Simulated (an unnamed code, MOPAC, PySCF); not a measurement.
Species: LiCl, charge 0, multiplicity 1. SMILES: [Cl-].[Li+]
Coordinates optimised at B3LYP-D3(BJ)/def2-TZVP (unnamed code):
```xyz
2

Li     0.0000     0.0000    -1.7144
Cl     0.0000     0.0000     0.3025
```
Charge 0, spin multiplicity 1.

Quantity: enthalpy of formation at 298 K, in kcal/mol. Terms: spin-orbit terms left out; valence correlation only; six Cartesian d functions in 6-31G* and its kin unless marked 5d; LANL2DZ with its own core potentials from Na on; UHF or UKS for open shells; non-relativistic. CBS marks a two-point X^-3 extrapolation of the correlation energy; Hartree-Fock from the larger set. Ab initio and DFT rows: single points at B3LYP-D3(BJ) geometries (unnamed code), with unscaled harmonic terms from B3LYP/6-31G* at its own minima, enthalpies of formation by atomisation with measured atoms. Semi-empirical rows: MOPAC heats of formation at their own minima for 298 K.

Coupled cluster (unnamed code) is a level with limits of its own, used here on species with T1 under 0.025 (0.045 for open shells) and stable references: CCSD(T)/CBS(def2-TZVPPD,def2-QZVPPD).

Value to compare with, CCSD(T)/CBS(def2-TZVPPD,def2-QZVPPD) (unnamed code): -46.3 kcal/mol.

```json
[
 {"level": "AM1", "program": "MOPAC", "enthalpy of formation at 298 K (kcal/mol)": "-46.4", "difference": "-0.1"},
 {"level": "PM6", "program": "MOPAC", "enthalpy of formation at 298 K (kcal/mol)": "-53.9", "difference": "-7.6"},
 {"level": "HF/LANL2DZ", "program": "unnamed code", "enthalpy of formation at 298 K (kcal/mol)": "-11.9", "difference": "34.4"},
 {"level": "PBE/STO-3G", "program": "unnamed code", "enthalpy of formation at 298 K (kcal/mol)": "-49.9", "difference": "-3.6"},
 {"level": "BLYP/6-31G*", "program": "unnamed code", "enthalpy of formation at 298 K (kcal/mol)": "-38.0", "difference": "8.3"},
 {"level": "B3LYP/STO-3G", "program": "unnamed code", "enthalpy of formation at 298 K (kcal/mol)": "-46.9", "difference": "-0.6"},
 {"level": "B3LYP/3-21G", "program": "unnamed code", "enthalpy of formation at 298 K (kcal/mol)": "-39.8", "difference": "6.5"},
 {"level": "B3LYP/LANL2DZ", "program": "unnamed code", "enthalpy of formation at 298 K (kcal/mol)": "-35.2", "difference": "11.1"},
 {"level": "PBE0/6-31G*", "program": "unnamed code", "enthalpy of formation at 298 K (kcal/mol)": "-38.1", "difference": "8.2"},
 {"level": "M06-2X/def2-TZVPD", "program": "PySCF", "enthalpy of formation at 298 K (kcal/mol)": "-45.9", "difference": "0.4"},
 {"level": "wB97X-V/def2-TZVPD", "program": "unnamed code", "enthalpy of formation at 298 K (kcal/mol)": "-43.4", "difference": "2.9"},
 {"level": "B2PLYP-D3(BJ)/def2-TZVPD", "program": "unnamed code + dftd3", "enthalpy of formation at 298 K (kcal/mol)": "-42.6", "difference": "3.7"}
]
```

Among the 9 habitual levels, HF/LANL2DZ lies farthest from CCSD(T)/CBS(def2-TZVPPD,def2-QZVPPD) (unnamed code) (34.4 kcal/mol); 5 of 9 lie above it, and their mean absolute difference is 8.9 kcal/mol, the median 7.6. One case shows no general order.

The levels are drawn from those run, B3LYP/6-31G* more often than the rest, none by its result; runs whose electronic state is in doubt are left out.
